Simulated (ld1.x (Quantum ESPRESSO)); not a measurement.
## PBE TM dataset for sulfur (S), scalar-relativistic all-electron reference.

S, norm-conserving Troullier–Martins (Kleinman–Bylander form), made with ld1.x (Quantum ESPRESSO) 7.5 (PBE, scalar-relativistic). Core [Ne], reference 3s2 3p4. Waves: 3p (bound): rc 1.10 bohr; 3d channel at 0.5 Ry: rc 1.10 bohr; 3s (bound): rc 0.55 bohr. Local part: the s channel. Core correction: none.

Task: Is a potential produced?

Result: No. ld1.x (Quantum ESPRESSO) 7.5 stopped with "run_pseudo: Errors in PS-KS equation": the pseudo-atom solver did not find the valence states with the expected number of nodes, which is the usual sign of a ghost state. The 3s radius of 0.55 bohr lies inside the outermost node of the all-electron wave at 0.60 bohr. Before that it printed "Warning: n=1, l=0 expected 0 nodes, found 1".

The run behind this lasted 0.32 s of wall time on one thread (processor not recorded).
